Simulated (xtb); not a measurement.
cyanoethylene (C3H3N), singlet, from a rough starting geometry.

xtb was given this input:
```
$ xtb mol.xyz --gfn 2 --opt vtight --json

# file mol.xyz
7

C     -0.27285202    -1.02846672    -0.02967329
C      0.44750783     0.03807589     0.00777256
C     -0.06678959     1.33845814    -0.00936672
H     -1.35028389    -1.02283480    -0.01134289
H      0.18189717    -1.95562093     0.00800713
H      1.57733144    -0.00268481    -0.03134932
N     -0.54170615     2.50241219    -0.00406152
```

Question: Predict the HOMO-LUMO gap from GFN2-xTB run with xtb 6.7.1.

Answer: 3.96 eV

Question: Estimate the dipole moment that GFN2-xTB returns for this input.

Answer: 3.72 D

Question: What is the computed total energy at the end of the optimisation (GFN2-xTB)?

Answer: -10.791134 Ha
